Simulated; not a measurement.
Calculated with an electronic-structure code (gas phase, PBE0-D4/def2-TZVP geometries, no zero-point term in ΔE). CBS: MP2 limit from def2 TZ/QZ plus the TZ coupled-cluster correction, frozen cores. Functionals use def2-TZVPP. B3LYP here is the variant with VWN-RPA as its local correlation; programs differ in this. One conformer a species, not always the lowest.

`C[N](C)[AlH][NH2]` + `CS[SiH3]` → `CS[SiH2][AlH][NH2]` + `CNC`  (formal exchange of groups at the Al–N bond)

`C[N](C)[AlH][NH2]`:

Cartesian coordinates in Å:
```
C -0.627 1.337 0.219
N 0.200 0.286 -0.314
C 1.041 0.743 -1.392
Al 0.208 -1.392 0.262
N -0.857 -1.892 1.585
H -1.253 0.969 1.036
H -1.297 1.758 -0.546
H -0.026 2.169 0.614
H 1.659 -0.074 -1.774
H 1.718 1.548 -1.068
H 0.451 1.136 -2.233
H 1.178 -2.438 -0.418
H -1.513 -1.317 2.086
H -0.882 -2.833 1.943
```

`CS[SiH3]`:

Cartesian coordinates in Å:
```
C 0.520 -1.411 0.248
S -0.057 -0.506 -1.218
Si -0.513 1.358 -0.307
H 1.397 -0.933 0.684
H 0.793 -2.411 -0.087
H -0.269 -1.493 0.995
H -1.010 2.242 -1.389
H 0.694 1.953 0.328
H -1.554 1.200 0.745
```

`CS[SiH2][AlH][NH2]`:

Z-matrix (Å, degrees):
```
C
S 1 1.814
H 1 1.092 2 111.7
H 1 1.090 2 106.9 3 118.8
H 1 1.091 2 110.9 3 -122.7
Si 2 2.151 1 99.8 3 58.2
Al 6 2.450 2 106.7 1 -62.5
H 6 1.489 2 103.8 1 177.2
H 6 1.496 2 109.4 1 62.6
N 7 1.771 6 117.2 2 80.0
H 7 1.586 6 125.4 2 -93.6
H 10 1.008 7 124.7 6 -174.8
H 10 1.007 7 125.2 6 8.9
```

`CNC`:

Z-matrix (Å, degrees):
```
C
N 1 1.445
H 1 1.094 2 109.4
H 1 1.092 2 110.0 3 117.9
H 1 1.104 2 114.0 3 -120.2
C 2 1.445 1 112.8 3 65.3
H 2 1.011 1 109.8 3 -171.9
H 6 1.104 2 114.0 1 54.9
H 6 1.094 2 109.4 1 -65.3
H 6 1.092 2 110.0 1 176.8
```

| level | ΔE (kJ/mol) | difference from CCSD(T)/CBS |
| --- | --- | --- |
| revPBE-D4 | 61.5 | -17.3 |
| PBE0-D4 | 63.5 | -15.3 |
| r2SCAN0-D4 | 76.3 | -2.5 |
| CAM-B3LYP-D4 | 84.0 | 5.2 |
| B3LYP | 77.9 | -0.9 |
| r2SCANh | 76.1 | -2.7 |
| LC-ωPBE | 74.2 | -4.6 |
| SCS-MP2/def2-QZVPP | 89.4 | 10.6 |
| MP2/CBS(def2) | 88.1 | 9.3 |
| CCSD/CBS(def2) | 80.3 | 1.5 |
| CCSD(T)/CBS | 78.8 | 0 |

Largest T1 diagnostic among the species: 0.012.

From BLYP to BHLYP (50 % exact exchange), in def2-TZVPP and without D4, ΔE moves by +9.3 kJ/mol. Leaving LDA and LC-ωPBE aside and taking each functional with its dispersion term where it has one, the values, not all of them listed here, spread over 24.8 kJ/mol, from PBE-D4 to CAM-B3LYP-D4. LDA lies +7.3 kJ/mol from PBE without D4.

CCSD(T)/CBS has its own doubt, a few kJ/mol and more with outer-core shells, so smaller differences from it don't rank the levels.

Wall times of runs on species here (9 to 14 atoms): revPBE-D4/def2-TZVPP single point (4 runs), 0.9 to 2.3 s each; PBE0-D4/def2-TZVPP single point (4 runs), 1.2 to 5.5 s each; CAM-B3LYP-D4/def2-TZVPP single point (4 runs), 1.4 to 4.8 s each; B3LYP-D4/def2-TZVPP single point (4 runs), 1.9 to 8.5 s each; MP2/def2-QZVPP single point (4 runs), 6.5 to 48 s each; PBE0-D4/def2-TZVP vibrational analysis (4 runs), 39 s to 3 min each. They ran on 2 to 4 threads of Arm Neoverse V2 or Intel Xeon Platinum 8581C (where recorded). Some hosts were shared with other jobs. The program was a development build.
